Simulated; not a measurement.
Species: Rn74+. Configuration: [Ne] 3s2. Calculated with a radial shooting solver on a logarithmic mesh with Libxc functionals: Dirac Kohn-Sham, LDA (Slater exchange, Perdew-Wang correlation), spin-unpolarised, spherical densities, point nucleus.

Normalised radial functions P(r) = r R(r) (large component), r in bohr:

```
   r/bohr * 2s1/2, o 2p1/2 (the largest magnitude, 4.14, reaches the edge; | marks zero, & curves that meet)
  0.00169                             | o      *
  0.00189                             | o      *
 0.002097                             | o       *
 0.002327                             | o        *
 0.002603                             | o        *
 0.002888                             |  o        *
 0.003205                             |  o        *
 0.003585                             |  o         *
 0.003977                             |   o        *
 0.004413                             |   o         *
 0.004936                             |    o        *
 0.005477                             |    o        *
 0.006078                             |     o        *
 0.006798                             |      o       *
 0.007543                             |       o     *
  0.00837                             |        o    *
 0.009362                             |         o  *
  0.01039                             |          o*
  0.01153                             |          *o
  0.01289                             |        *    o
  0.01431                             |      *       o
  0.01587                             |   *            o
  0.01775                             |*                 o
   0.0197                           * |                   o
  0.02186                        *    |                     o
  0.02445                    *        |                      o
  0.02713                 *           |                        o
   0.0301             *               |                         o
  0.03367          *                  |                          o
  0.03736       *                     |                          o
  0.04146     *                       |                          o
  0.04637   *                         |                         o
  0.05145  *                          |                        o
  0.05709  *                          |                       o
  0.06386    *                        |                     o
  0.07085      *                      |                  o
  0.07862        *                    |               o
  0.08794           *                 |            o
  0.09758               *             |          o
   0.1083                  *          |       o
   0.1211                     *       |     o
   0.1344                       *     |   o
   0.1491                         *   |  o
   0.1668                           * |o
   0.1851                            *|o
   0.2053                            *o
   0.2297                             &
   0.2548                             &
   0.2828                             &
   0.3163                             &
   0.3509                             &
   0.3894                             &
   0.4356                             &
   0.4833                             &
```

2s1/2: eigenvalue -24603 eV, 1 radial node at r = 0.0187 bohr, <r> = 0.0617 bohr, 90 % of the charge inside 0.0970 bohr. 2p1/2: eigenvalue -24031 eV, 0 radial nodes, <r> = 0.0503 bohr, 90 % of the charge inside 0.0843 bohr.

Run time: the run behind this took 0.08 s on one thread (processor not recorded).
